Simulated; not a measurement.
Relaxation of CHBNO (5 atoms, charge 0, multiplicity 2), to a largest force component of 0.02 eV/Å in at most 50 steps.

All numbers below come from UKS B3LYP-D4/def2-SVP.

```xyz
5
Properties=species:S:1:pos:R:3
N -1.016 0.865 0.306
B -0.086 0.063 0.023
C 0.985 -0.849 -0.263
O 1.864 -1.592 -0.519
H -1.748 1.513 0.453
```

Problem. Where does it end, and by what steps?

Solution. The run converged. After 12 steps the energy has fallen by 0.093 eV; C3 moved furthest, 0.27 Å.

| step | energy less start (eV) | largest force component (eV/Å) | accepted |
| --- | --- | --- | --- |
| 0 | 0.0000 | 0.947 | yes |
| 1 | -0.0126 | 0.231 | yes |
| 2 | -0.0137 | 0.044 | yes |
| 3 | -0.0138 | 0.050 | yes |
| 4 | -0.0184 | 0.526 | yes |
| 5 | -0.0254 | 0.933 | yes |
| 6 | -0.0363 | 1.485 | yes |
| 7 | -0.0874 | 0.568 | yes |
| 8 | -0.0924 | 0.114 | yes |
| 9 | -0.0930 | 0.030 | yes |
| 10 | -0.0933 | 0.062 | yes |
| 11 | -0.0934 | 0.031 | yes |
| 12 | -0.0934 | 0.017 | yes |

```xyz
5
Properties=species:S:1:pos:R:3
N -1.008 0.862 0.298
B -0.084 0.080 -0.008
C 1.028 -0.946 -0.019
O 1.816 -1.515 -0.684
H -1.752 1.519 0.413
```

The run took 100 s on 1 thread of Arm Neoverse N1, on a shared host, peak memory 0.16 GiB.
